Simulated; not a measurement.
input.yaml

```yaml
crystal:
  periodic: [false, false, false]
  atoms:
    - { symbol: B, position_ang: [-0.021332, -0.379906, 0.106164] }
    - { symbol: H, position_ang: [-0.302761, 0.360733, 1.30633] }
    - { symbol: F, position_ang: [1.27358, -0.102172, -0.195202] }
    - { symbol: Cl, position_ang: [-1.302638, 0.137677, -1.068587] }
    - { symbol: "N", position_ang: [-0.245703, -1.788563, 0.727006] }
    - { symbol: H, position_ang: [-1.041197, -2.331372, 0.377777] }
    - { symbol: H, position_ang: [0.599608, -2.357331, 0.84349] }
    - { symbol: H, position_ang: [-0.395058, -0.644167, 1.50032] }
basis:
  gaussian: { orbitals: def2-SVP }
hamiltonian:
  xc: pbe
  dispersion: d4
md:
  timestep: 0.5
  n_steps: 200
  ensemble: nve
  temperature: 100.0
  initial_velocities: maxwell_boltzmann
  seed: 3196
```

Run as:

```bash
$ dft run input.yaml --threads 1 --pin off --max-ram 2048MiB --backend cpu --events-out ev --progress --plain --runs-dir out
```

Hardware: 1 thread of Intel(R) Xeon(R) 6975P-C (Granite Rapids) (shared host).

Problem. Roughly how long does this run take, and how much memory?

Solution. 2.9 min, with a peak of 0.12 GiB, for 201 ionic steps.
